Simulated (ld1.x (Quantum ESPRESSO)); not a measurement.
**PBEsol TM dataset for indium (In), scalar-relativistic all-electron reference.**

ld1.x (Quantum ESPRESSO) 7.5 input, shortened:

```
&input
   title='In', zed=49., rel=1, dft='PBESOL', iswitch=3,
   config='[Kr] 4d10 5s2 5p1'
 /
 &inputp
   pseudotype=2, tm=.true., lloc=-1, rcloc=1.20,
   nlcc=.false.
 /
2
5S  1  0   2.00   0.00  1.55  1.55  0.0
5P  2  1   1.00   0.00  2.65  2.65  0.0
 &test
   configts(1)='5s2 5p1'
 /
```

All-electron outer shells of the reference configuration (PBEsol, scalar-relativistic, ld1.x):

| shell | level (eV) | outermost node (bohr) | outermost maximum (bohr) |
| --- | --- | --- | --- |
| 4p | -78.02 | 0.42 | 0.82 |
| 4d | -18.59 | 0.40 | 0.94 |
| 5s | -8.25 | 1.02 | 2.16 |
| 5p | -2.52 | 1.14 | 2.85 |

What the tests gave:

| Item | Value |
| --- | --- |
| Cutoffs needed | 35 Ry and 110 Ry (the cutoffs (Ry, on a coarse ladder) from which the occupation-weighted sum of valence levels, in a spherical-Bessel basis at the reference potential, stays within 10 and 1 mRy of its value at 400 Ry) |
| Ghost test | ghost states, extra bound levels that the all-electron valence spectrum of the same l lacks: s at -130.6 eV, p at -64.1 eV, d at -17.8 eV; a true bound ghost makes a file unfit for plane-wave use (spherical-Bessel basis up to 400 Ry, 20 bohr box) |
| Largest excitation error | +107 meV (all-electron minus pseudo) for 5s0 5p3, out of 7 test configurations |

Generation and tests took about 3.7 s on one core of a shared server CPU.
